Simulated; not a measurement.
Species: Md4+. Configuration: [Rn] 5f11.

All-electron calculation, scalar-relativistic Kohn-Sham, BLYP, spin-polarised, spherical densities, finite nucleus; open shells are filled with parallel spins first (spin-orbit coupling, left out, can overturn this in heavy ions); Fermi nuclear charge, rms radius 5.89 fm (estimated from 0.836 A^(1/3) + 0.57 fm). Program: a radial shooting solver on a logarithmic mesh with Libxc functionals.

Energy parts (eV):
part                       energy
total                  -968902.19
kinetic                1190503.66
electron-nucleus      -2495307.42
Hartree                 351154.30
exchange-correlation    -15252.73

Orbitals (lengths in bohr, moments of r in powers of bohr; <r^-3> diverges for s and p1/2; r(max) is where P^2 peaks):
orbital  occ.  eigenvalue (eV)  <r^-3>       <r^4>    r(max)
1s up       1        -146270.2       -   1.170e-07  0.006776
1s down     1        -146270.2       -   1.170e-07  0.006776
2s up       1        -28421.77       -  0.00001524   0.04154
2s down     1        -28421.76       -  0.00001524   0.04154
2p up       3        -22749.46   71470  0.00001546   0.03659
2p down     3        -22749.45   71470  0.00001546   0.03659
3s up       1        -7419.068       -   0.0005362    0.1184
3s down     1        -7418.583       -   0.0005362    0.1184
3p up       3        -5877.199   17990   0.0006936    0.1237
3p down     3        -5876.680   18000   0.0006935    0.1237
3d up       5        -4727.191    1817   0.0005439    0.1016
3d down     5        -4726.778    1817   0.0005438    0.1016
4s up       1        -2023.111       -     0.01035    0.2626
4s down     1        -2022.801       -     0.01035    0.2626
4p up       3        -1521.417    4969     0.01517    0.2854
4p down     3        -1521.162    4968     0.01517    0.2855
4d up       5        -1083.270   465.6     0.01860    0.2879
4d down     5        -1082.982   465.6     0.01859    0.2879
4f up       7        -643.0945   107.7     0.01866    0.2457
4f down     7        -642.6332   107.7     0.01863    0.2458
5s up       1        -504.3756       -      0.1661    0.5332
5s down     1        -502.9507       -      0.1655    0.5328
5p up       3        -342.8159    1297      0.2835    0.5981
5p down     3        -341.0245    1302      0.2826    0.5975
5d up       5        -191.7332   102.9      0.5342    0.6653
5d down     5        -189.7182   103.2      0.5342    0.6646
5f up       7         -53.4237   13.67       2.620    0.7937
5f down     4         -51.5209   13.54       2.766    0.7936
6s up       1        -108.3207       -       3.636     1.105
6s down     1        -106.7329       -       3.705     1.107
6p up       3         -68.9202   218.4       8.802     1.332
6p down     3         -67.8271   213.5       9.071     1.338

The highest occupied level is 5f down at -51.521 eV. For comparison, the ionisation energy in NIST's Atomic Spectra Database is 54 eV (theoretical). In exact Kohn-Sham theory the highest level is minus the ionisation energy, but local and semilocal functionals leave it too shallow, through self-interaction and a potential that decays too fast; potentials with the right tail come closer. Spin moment in Bohr magnetons: 3. The electron density at the nucleus is 1.497e+07 e/bohr^3 (large components only). The density falls to 0.001 e/bohr^3 at r = 3.14 bohr.

Run time: the calculation behind this took 0.45 s of wall time on one thread (processor not recorded).
